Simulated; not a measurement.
Species: U III. Configuration: [Rn] 5f2.5 6d1.5 (fractional occupations, a model configuration). Calculated with a radial shooting solver on a logarithmic mesh with Libxc functionals: scalar-relativistic Kohn-Sham, PBE, spin-unpolarised, spherical densities, finite nucleus; Fermi nuclear charge, rms radius 5.8571 fm.

Normalised radial functions P(r) = r R(r), r in bohr:

| r | 5s | 6p | 6d |
|---|---|---|---|
| 0.001368 | 0.1787 | 0.0036 | 0.0000 |
| 0.001606 | 0.1956 | 0.0046 | 0.0000 |
| 0.00187 | 0.2121 | 0.0059 | 0.0000 |
| 0.002176 | 0.2287 | 0.0074 | 0.0001 |
| 0.002534 | 0.2448 | 0.0095 | 0.0001 |
| 0.002973 | 0.2607 | 0.0121 | 0.0001 |
| 0.003461 | 0.2738 | 0.0154 | 0.0002 |
| 0.00403 | 0.2839 | 0.0194 | 0.0003 |
| 0.004691 | 0.2898 | 0.0244 | 0.0005 |
| 0.005505 | 0.2897 | 0.0309 | 0.0007 |
| 0.006409 | 0.2818 | 0.0386 | 0.0010 |
| 0.007461 | 0.2644 | 0.0478 | 0.0015 |
| 0.008686 | 0.2355 | 0.0587 | 0.0023 |
| 0.01019 | 0.1906 | 0.0722 | 0.0034 |
| 0.01187 | 0.1331 | 0.0868 | 0.0050 |
| 0.01381 | 0.0606 | 0.1028 | 0.0072 |
| 0.01608 | -0.0254 | 0.1197 | 0.0103 |
| 0.01872 | -0.1217 | 0.1363 | 0.0147 |
| 0.02197 | -0.2271 | 0.1517 | 0.0211 |
| 0.02558 | -0.3209 | 0.1617 | 0.0293 |
| 0.02978 | -0.3951 | 0.1643 | 0.0400 |
| 0.03466 | -0.4341 | 0.1560 | 0.0534 |
| 0.04068 | -0.4195 | 0.1318 | 0.0706 |
| 0.04736 | -0.3393 | 0.0915 | 0.0893 |
| 0.05513 | -0.1906 | 0.0342 | 0.1091 |
| 0.06418 | 0.0161 | -0.0366 | 0.1275 |
| 0.07531 | 0.2638 | -0.1164 | 0.1414 |
| 0.08768 | 0.4763 | -0.1830 | 0.1446 |
| 0.1021 | 0.6039 | -0.2225 | 0.1329 |
| 0.1188 | 0.5885 | -0.2177 | 0.1018 |
| 0.1394 | 0.3846 | -0.1527 | 0.0469 |
| 0.1623 | 0.0346 | -0.0375 | -0.0226 |
| 0.189 | -0.3825 | 0.1071 | -0.0985 |
| 0.22 | -0.7337 | 0.2407 | -0.1645 |
| 0.2582 | -0.8787 | 0.3163 | -0.2019 |
| 0.3006 | -0.7107 | 0.2864 | -0.1899 |
| 0.3499 | -0.2564 | 0.1481 | -0.1246 |
| 0.4073 | 0.3643 | -0.0673 | -0.0139 |
| 0.4742 | 0.9670 | -0.2929 | 0.1187 |
| 0.5565 | 1.3905 | -0.4516 | 0.2445 |
| 0.6479 | 1.4959 | -0.4587 | 0.3135 |
| 0.7542 | 1.3304 | -0.3028 | 0.3063 |
| 0.878 | 1.0014 | -0.0171 | 0.2152 |
| 1.03 | 0.6246 | 0.3401 | 0.0445 |
| 1.2 | 0.3376 | 0.6410 | -0.1572 |
| 1.396 | 0.1539 | 0.8347 | -0.3601 |
| 1.626 | 0.0583 | 0.8911 | -0.5300 |
| 1.908 | 0.0168 | 0.8143 | -0.6462 |
| 2.221 | 0.0041 | 0.6556 | -0.6856 |
| 2.586 | 0.0008 | 0.4673 | -0.6587 |
| 3.01 | 0.0001 | 0.2944 | -0.5793 |
| 3.532 | 0.0000 | 0.1571 | -0.4613 |
| 4.112 | 0.0000 | 0.0746 | -0.3383 |
| 4.787 | 0.0000 | 0.0301 | -0.2240 |
| 5.573 | 0.0000 | 0.0100 | -0.1315 |
| 6.54 | 0.0000 | 0.0025 | -0.0644 |
| 7.613 | 0.0000 | 0.0005 | -0.0276 |
| 8.863 | 0.0000 | 0.0001 | -0.0098 |

5s: eigenvalue -325.27 eV, 4 radial nodes at r = 0.0154, 0.0635, 0.164, 0.374 bohr, <r> = 0.667 bohr, 90 % of the charge inside 0.941 bohr. 6p: eigenvalue -37.431 eV, 4 radial nodes at r = 0.0595, 0.169, 0.390, 0.885 bohr, <r> = 1.79 bohr, 90 % of the charge inside 2.57 bohr. 6d: eigenvalue -14.778 eV, 3 radial nodes at r = 0.155, 0.414, 1.07 bohr, <r> = 2.69 bohr, 90 % of the charge inside 4.02 bohr.

Cost: the calculation behind this took 0.2 s of wall time on one thread (processor not recorded).
